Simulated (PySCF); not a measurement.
A series of related compounds: `[NH3]->[Zn](<-[NH3])([Cl])[Cl]`, Cl₂H₆N₂Zn; ZnCl2(OMe2)2, C₄H₁₂Cl₂O₂Zn; ZnCl2(SMe2)2, C₄H₁₂Cl₂S₂Zn; ZnCl2(py)2 ([Cl][Zn]([Cl])(<-[n]1ccccc1)<-[n]1ccccc1, C₁₀H₁₀Cl₂N₂Zn); `C[N](C)(C)->[Zn]([Cl])([Cl])<-[N](C)(C)C`, C₆H₁₈Cl₂N₂Zn.

Theoretical values (PySCF 2.14.0 with density-fitted response routines): NMR shieldings at B3LYP/pcSseg-1 (pcSseg-2 on Zn)/GIAO, coordinates at the PBE0-D3(BJ)/def2-SVP level. Averaged over atoms made equivalent by symmetry, fast rotation or ring inversion, relativity neglected, one conformer, no solvent model.

Referencing at the same level of theory: ³⁵Cl (930.46 ppm) against HCl.

Problem. How does the ⁶⁷Zn shielding change along the series?

Solution. 
```json
{"compound": "ZnCl2(NH3)2", "change": "base", "σ (ppm)": "1482", "HOMO–LUMO gap (eV)": "6.63"}
{"compound": "ZnCl2(OMe2)2", "change": "donor: NH3 to OMe2", "σ (ppm)": "1591", "HOMO–LUMO gap (eV)": "7.57"}
{"compound": "ZnCl2(SMe2)2", "change": "donor: NH3 to SMe2", "σ (ppm)": "1450", "HOMO–LUMO gap (eV)": "7.17"}
{"compound": "ZnCl2(py)2", "change": "donor: NH3 to py", "σ (ppm)": "1519", "HOMO–LUMO gap (eV)": "5.06"}
{"compound": "ZnCl2(NMe3)2", "change": "donor: NH3 to NMe3", "σ (ppm)": "1511", "HOMO–LUMO gap (eV)": "7.25"}
```

Problem. How does the ³⁵Cl shift change along the series?

Solution. 
```json
{"compound": "ZnCl2(NH3)2", "change": "base", "δ (ppm)": "-139", "HOMO–LUMO gap (eV)": "6.63"}
{"compound": "ZnCl2(OMe2)2", "change": "donor: NH3 to OMe2", "δ (ppm)": "-145", "HOMO–LUMO gap (eV)": "7.57"}
{"compound": "ZnCl2(SMe2)2", "change": "donor: NH3 to SMe2", "δ (ppm)": "-138", "HOMO–LUMO gap (eV)": "7.17"}
{"compound": "ZnCl2(py)2", "change": "donor: NH3 to py", "δ (ppm)": "-158", "HOMO–LUMO gap (eV)": "5.06"}
{"compound": "ZnCl2(NMe3)2", "change": "donor: NH3 to NMe3", "δ (ppm)": "-148", "HOMO–LUMO gap (eV)": "7.25"}
```

Time and hardware: 5 timed runs behind this (B3LYP/pcSseg-1 Zn:pcSseg-2 NMR shielding; inputs of 11 to 29 atoms) took 10 to 96 s of wall time each (median 45 s), on 1 to 2 threads of various AMD EPYC and Intel Xeon processors. The hosts were shared with other jobs.
